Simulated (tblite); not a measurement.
Compound: CH3N2OSi (doublet state).
Atom-mapped SMILES: `[N:1]#[C:2][Si@H:3]([NH2:4])[O:5]` (hydrogens: H6 on Si3; H7, H8 on N4)
Bond orders are those of one Lewis drawing.

Computed with GFN2-xTB (tblite), gas phase: L-BFGS steps from a force-field or distance-geometry start until the largest atomic force falls under 0.01 eV/Å.

Step 30: E = -414.7888 eV
```
atom  x, y, z in Å  |  force x, y, z in eV/Å
N1      2.6919   -0.3826    0.0198    0.007  -0.072  -0.011
C2      1.6099   -0.0316    0.0385    0.252  -0.018  -0.130
Si3    -0.1312    0.7326    0.0138   -0.393  -0.165   0.003
N4     -1.0629   -0.7541   -0.0094    0.147  -0.206  -0.292
O5     -0.4754    1.8369   -0.9681    0.080   0.102  -0.075
H6     -0.0206    1.0095    1.4581   -0.090  -0.007   0.196
H7     -0.6657   -1.6900   -0.0593   -0.166   0.434   0.173
H8     -1.9370   -0.7111   -0.5179    0.163  -0.070   0.137
```

Step 31: E = -414.7947 eV
```
atom  x, y, z in Å  |  force x, y, z in eV/Å
N1      2.6944   -0.3879    0.0070    0.308  -0.142  -0.019
C2      1.6210   -0.0187    0.0264   -0.201   0.046  -0.102
Si3    -0.1393    0.7219    0.0050   -0.242  -0.194   0.189
N4     -1.0877   -0.7450   -0.0240    0.915   0.008   0.237
O5     -0.4470    1.8652   -0.9374   -0.007   0.279  -0.290
H6     -0.0268    1.0021    1.4516   -0.080  -0.055   0.192
H7     -0.6760   -1.6625   -0.0127    0.072  -0.060   0.206
H8     -1.9295   -0.7655   -0.5403   -0.765   0.117  -0.412
```

Step 32: E = -414.8001 eV
```
atom  x, y, z in Å  |  force x, y, z in eV/Å
N1      2.6939   -0.3894   -0.0128    0.252  -0.121  -0.022
C2      1.6193   -0.0230    0.0124   -0.245   0.050  -0.106
Si3    -0.1517    0.7159    0.0073   -0.142   0.026   0.237
N4     -1.1075   -0.7375   -0.0273    0.144  -0.470  -0.395
O5     -0.4622    1.8858   -0.9029    0.023   0.186  -0.255
H6      0.0091    0.9992    1.4563   -0.104  -0.095   0.113
H7     -0.6820   -1.6548    0.0955   -0.299   0.382   0.059
H8     -1.9098   -0.7867   -0.6530    0.372   0.043   0.369
```

**Question.** Estimate the geometry and energy of step 33. (The exact step hangs on the optimiser's Hessian estimate; all steps are aligned on step 32, rigid shifts and turns removed.)

**Answer.** E = -414.8111 eV, largest force 0.256 eV/Å
```
atom  x, y, z in Å  |  force x, y, z in eV/Å
N1      2.6956   -0.3879    0.0029   -0.073  -0.023  -0.017
C2      1.6167   -0.0259    0.0228    0.114  -0.022  -0.101
Si3    -0.1482    0.7228    0.0090   -0.091  -0.016   0.172
N4     -1.0800   -0.7488   -0.0249    0.066   0.149  -0.197
O5     -0.4604    1.8650   -0.9371    0.028   0.131  -0.156
H6     -0.0135    1.0034    1.4607   -0.096  -0.072   0.081
H7     -0.6764   -1.6655    0.0157    0.058  -0.158   0.164
H8     -1.9247   -0.7537   -0.5736   -0.006   0.010   0.053
```

The energy changes by -0.0109 eV. The first-order estimate −F·Δx gives -0.0298 eV and the mean of the old and new forces, exact on a quadratic surface, -0.0130 eV. The step makes an angle of 79° with the force vector and moves no atom by more than 0.087 Å.

The cost below is that of the whole relaxation. On an Arm Neoverse V2 with one thread, no GPU, on a shared host, this took 0.2 s wall.
